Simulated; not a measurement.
Born–Oppenheimer molecular dynamics of H8OSSiSn (12 atoms, charge 0, multiplicity 1). It starts at the highest image of a converged band. Of that band: A vibrational analysis at the climbing image gives one clearly imaginary mode, 955i cm⁻¹, and a faint second one (14i cm⁻¹) that may be numerical noise or a soft torsion: probably a first-order saddle point.

The calculation used an electronic-structure code, RKS BHLYP-D4/def2-SVP.

| Quantity | Value |
| --- | --- |
| ensemble | NVE (velocity Verlet) |
| time step | 0.5 fs |
| steps asked | 200 |
| starting velocities drawn for | 300 K |
| seed | 7609 |

Frames 2.5 fs apart, positions in Å, forces in eV/Å.

Velocities at 40.0 fs (Å/ps):

```
Sn -1.00 0.22 1.78
S 7.33 1.52 -5.70
H 23.85 5.07 6.67
H -4.32 7.95 -2.84
H 19.60 2.67 16.36
H 34.49 -14.50 -5.13
O -10.81 -2.20 3.67
Si -1.65 -1.40 -3.80
H 19.20 9.80 -2.86
H 5.28 12.48 6.80
H -6.90 -11.97 -6.26
H 11.57 -12.05 6.41
```

```xyz
12
Properties=species:S:1:pos:R:3:forces:R:3 time_fs=40.0 energy_less_start_eV=-0.136 T=407
Sn -0.808 -1.055 -1.005 -1.00 -0.67 -1.39
S 2.030 -0.248 -1.830 1.57 0.91 2.13
H -0.030 -2.567 -1.021 0.12 0.05 0.02
H -2.456 -1.406 -0.648 0.00 0.17 0.28
H -0.859 -0.153 -2.488 -0.04 -0.29 0.35
H 2.502 0.134 -0.495 -0.85 -0.71 -2.40
O -0.077 0.110 0.345 0.21 0.62 1.26
Si -0.073 0.836 1.812 0.41 -0.09 0.46
H 1.595 0.994 -2.096 0.03 -0.08 0.05
H -1.468 1.260 2.211 0.54 -0.02 -0.11
H 0.473 -0.069 2.948 -0.40 0.53 -0.84
H 0.887 2.014 1.705 -0.57 -0.42 0.17
12
Properties=species:S:1:pos:R:3:forces:R:3 time_fs=42.5 energy_less_start_eV=-0.337 T=560
Sn -0.810 -1.055 -1.001 -0.85 -1.11 -1.06
S 2.050 -0.244 -1.842 1.23 0.62 1.11
H 0.031 -2.551 -1.004 -0.11 0.22 0.02
H -2.466 -1.382 -0.647 0.07 0.09 0.23
H -0.811 -0.153 -2.440 -0.11 -0.06 -0.10
H 2.563 0.079 -0.576 -0.60 -0.32 -1.41
O -0.104 0.106 0.356 0.25 0.54 0.82
Si -0.077 0.832 1.803 0.37 -0.03 0.82
H 1.645 1.015 -2.101 0.08 -0.18 0.13
H -1.440 1.291 2.225 0.30 0.03 -0.10
H 0.444 -0.083 2.909 -0.27 0.34 -0.53
H 0.900 1.973 1.725 -0.37 -0.14 0.07
12
Properties=species:S:1:pos:R:3:forces:R:3 time_fs=45.0 energy_less_start_eV=-0.307 T=537
Sn -0.814 -1.055 -0.998 -0.73 -1.34 -0.61
S 2.072 -0.238 -1.853 -0.36 -0.43 -2.50
H 0.086 -2.522 -0.985 -0.25 0.23 0.02
H -2.472 -1.353 -0.632 0.11 0.00 0.17
H -0.770 -0.157 -2.399 -0.14 0.19 -0.56
H 2.595 0.008 -0.727 0.98 0.59 2.22
O -0.129 0.103 0.371 0.25 0.31 0.10
Si -0.080 0.829 1.796 0.08 0.19 0.72
H 1.699 1.026 -2.098 0.05 -0.02 0.15
H -1.396 1.325 2.233 -0.21 0.17 0.00
H 0.400 -0.080 2.841 0.09 -0.31 0.32
H 0.892 1.925 1.750 0.13 0.41 -0.04
12
Properties=species:S:1:pos:R:3:forces:R:3 time_fs=47.5 energy_less_start_eV=-0.245 T=490
Sn -0.817 -1.056 -0.995 -0.67 -1.09 -0.52
S 2.093 -0.233 -1.868 -0.48 -0.65 -2.44
H 0.127 -2.481 -0.966 -0.26 0.05 0.01
H -2.472 -1.323 -0.608 0.09 -0.07 0.09
H -0.738 -0.151 -2.389 -0.18 0.18 -0.58
H 2.679 -0.033 -0.764 1.10 0.56 2.18
O -0.154 0.102 0.385 0.19 0.07 -0.64
Si -0.082 0.825 1.790 -0.12 0.63 0.85
H 1.756 1.037 -2.086 0.01 0.23 0.15
H -1.363 1.368 2.241 -0.47 0.23 0.06
H 0.361 -0.095 2.791 0.34 -0.77 0.94
H 0.891 1.900 1.773 0.43 0.63 -0.10
12
Properties=species:S:1:pos:R:3:forces:R:3 time_fs=50.0 energy_less_start_eV=-0.309 T=539
Sn -0.821 -1.057 -0.992 -0.64 -0.51 -0.86
S 2.114 -0.229 -1.887 1.36 0.02 1.07
H 0.153 -2.436 -0.946 -0.14 -0.22 -0.02
H -2.467 -1.298 -0.577 0.03 -0.13 0.02
H -0.716 -0.136 -2.411 -0.23 -0.10 -0.16
H 2.818 -0.043 -0.687 -0.80 -0.05 -1.31
O -0.178 0.101 0.398 0.16 -0.05 -1.14
Si -0.085 0.824 1.787 0.15 0.90 1.90
H 1.815 1.059 -2.066 0.03 0.16 0.16
H -1.355 1.423 2.251 -0.20 0.04 -0.04
H 0.340 -0.151 2.791 0.13 -0.24 0.50
H 0.913 1.909 1.790 0.17 0.19 -0.12
12
Properties=species:S:1:pos:R:3:forces:R:3 time_fs=52.5 energy_less_start_eV=-0.145 T=413
Sn -0.825 -1.059 -0.989 -0.62 -0.08 -1.25
S 2.137 -0.225 -1.904 1.85 0.54 1.97
H 0.170 -2.405 -0.927 -0.04 -0.41 -0.04
H -2.460 -1.281 -0.546 -0.04 -0.18 -0.04
H -0.708 -0.126 -2.442 -0.27 -0.36 0.26
H 2.917 -0.054 -0.675 -1.39 -0.23 -2.16
O -0.202 0.100 0.406 0.19 0.02 -1.22
Si -0.088 0.824 1.787 0.47 0.94 2.87
H 1.875 1.090 -2.035 0.06 -0.19 0.12
H -1.358 1.481 2.259 0.20 -0.24 -0.17
H 0.326 -0.220 2.820 -0.17 0.58 -0.23
H 0.944 1.929 1.801 -0.23 -0.38 -0.12
12
Properties=species:S:1:pos:R:3:forces:R:3 time_fs=55.0 energy_less_start_eV=-0.273 T=510
Sn -0.830 -1.061 -0.987 -0.57 -0.11 -1.37
S 2.164 -0.220 -1.918 1.03 0.60 0.78
H 0.184 -2.397 -0.910 -0.08 -0.37 -0.06
H -2.456 -1.274 -0.517 -0.08 -0.22 -0.10
H -0.716 -0.137 -2.460 -0.25 -0.42 0.40
H 2.938 -0.077 -0.783 -0.59 -0.16 -0.84
O -0.224 0.100 0.410 0.28 0.27 -0.90
Si -0.089 0.826 1.794 0.51 0.75 2.85
H 1.938 1.111 -1.998 0.00 -0.34 0.01
H -1.351 1.525 2.258 0.32 -0.35 -0.18
H 0.303 -0.257 2.837 -0.25 0.91 -0.49
H 0.964 1.928 1.804 -0.33 -0.57 -0.11
12
Properties=species:S:1:pos:R:3:forces:R:3 time_fs=57.5 energy_less_start_eV=-0.253 T=496
Sn -0.835 -1.062 -0.986 -0.50 -0.53 -1.11
S 2.192 -0.214 -1.931 -1.38 0.08 -2.47
H 0.193 -2.410 -0.897 -0.23 -0.15 -0.08
H -2.456 -1.281 -0.493 -0.06 -0.24 -0.14
H -0.739 -0.172 -2.455 -0.18 -0.26 0.19
H 2.934 -0.109 -0.928 1.86 0.07 2.54
O -0.246 0.100 0.410 0.41 0.59 -0.36
Si -0.090 0.829 1.806 0.28 0.37 1.86
H 2.001 1.113 -1.960 -0.13 -0.05 -0.11
H -1.326 1.549 2.246 0.06 -0.21 -0.05
H 0.267 -0.242 2.828 -0.11 0.63 -0.19
H 0.965 1.895 1.801 -0.04 -0.29 -0.07
12
Properties=species:S:1:pos:R:3:forces:R:3 time_fs=60.0 energy_less_start_eV=-0.374 T=588
Sn -0.840 -1.064 -0.985 -0.49 -1.06 -0.56
S 2.218 -0.208 -1.948 -0.64 -0.07 -1.34
H 0.188 -2.433 -0.888 -0.33 0.05 -0.09
H -2.460 -1.302 -0.479 -0.01 -0.24 -0.17
H -0.771 -0.222 -2.441 -0.08 0.06 -0.26
H 3.024 -0.139 -0.948 1.11 -0.11 1.41
O -0.266 0.102 0.409 0.52 0.87 0.20
Si -0.090 0.834 1.822 -0.14 0.13 0.27
H 2.056 1.112 -1.929 -0.19 0.26 -0.12
H -1.298 1.561 2.232 -0.35 0.08 0.13
H 0.225 -0.193 2.810 0.16 -0.19 0.57
H 0.966 1.846 1.793 0.45 0.21 -0.04
12
Properties=species:S:1:pos:R:3:forces:R:3 time_fs=62.5 energy_less_start_eV=-0.334 T=559
Sn -0.845 -1.067 -0.985 -0.56 -1.34 -0.15
S 2.243 -0.202 -1.966 1.58 0.12 1.42
H 0.164 -2.454 -0.885 -0.29 0.12 -0.08
H -2.465 -1.337 -0.474 0.04 -0.20 -0.18
H -0.810 -0.269 -2.441 -0.01 0.28 -0.55
H 3.173 -0.174 -0.890 -1.25 -0.17 -1.40
O -0.284 0.108 0.409 0.57 1.02 0.66
Si -0.090 0.838 1.839 -0.39 0.17 -0.85
H 2.102 1.125 -1.904 -0.13 0.12 -0.07
H -1.290 1.578 2.225 -0.43 0.22 0.19
H 0.191 -0.153 2.825 0.30 -0.73 1.01
H 0.991 1.808 1.784 0.56 0.38 0.00
12
Properties=species:S:1:pos:R:3:forces:R:3 time_fs=65.0 energy_less_start_eV=-0.334 T=559
Sn -0.851 -1.070 -0.984 -0.69 -1.14 -0.22
S 2.271 -0.196 -1.983 1.93 0.33 1.85
H 0.124 -2.467 -0.887 -0.10 0.05 -0.06
H -2.467 -1.383 -0.481 0.06 -0.11 -0.16
H -0.848 -0.300 -2.471 0.04 0.23 -0.32
H 3.257 -0.219 -0.903 -1.74 -0.03 -1.84
O -0.300 0.117 0.411 0.57 1.01 0.92
Si -0.091 0.844 1.855 -0.18 0.03 -0.66
H 2.139 1.144 -1.883 -0.05 -0.25 -0.04
H -1.305 1.605 2.228 -0.03 0.07 0.10
H 0.174 -0.152 2.894 0.12 -0.21 0.36
H 1.047 1.789 1.774 0.06 0.03 0.08
12
Properties=species:S:1:pos:R:3:forces:R:3 time_fs=67.5 energy_less_start_eV=-0.494 T=681
Sn -0.857 -1.074 -0.984 -0.79 -0.67 -0.54
S 2.302 -0.189 -1.997 0.52 0.31 0.36
H 0.079 -2.479 -0.892 0.15 -0.09 -0.03
H -2.467 -1.436 -0.497 0.03 -0.02 -0.11
H -0.884 -0.319 -2.520 0.10 0.03 0.22
H 3.244 -0.266 -1.018 -0.43 0.01 -0.37
O -0.314 0.130 0.417 0.50 0.81 0.91
Si -0.093 0.849 1.869 0.11 -0.13 -0.03
H 2.173 1.149 -1.865 -0.01 -0.29 -0.01
H -1.321 1.637 2.237 0.40 -0.14 -0.02
H 0.165 -0.163 2.984 -0.09 0.47 -0.54
H 1.106 1.773 1.769 -0.48 -0.30 0.16
```

Of the whole run (100 fs, mean temperature of the second half 551 K): The conserved energy stayed within 0.18 meV per atom of its start (net change 0.092 meV per atom), so the integration is sound. The system heated up, since it started high on the potential surface and ran downhill. A run of 0.1 ps of so small a system gives no equilibrium averages. The orbitals stay closed-shell, which can raise the energy where a bond breaks towards radicals; this wasn't checked here.

Time of the run: 13 min on 2 threads of Arm Neoverse V1 (shared host), peak memory 0.3 GiB.
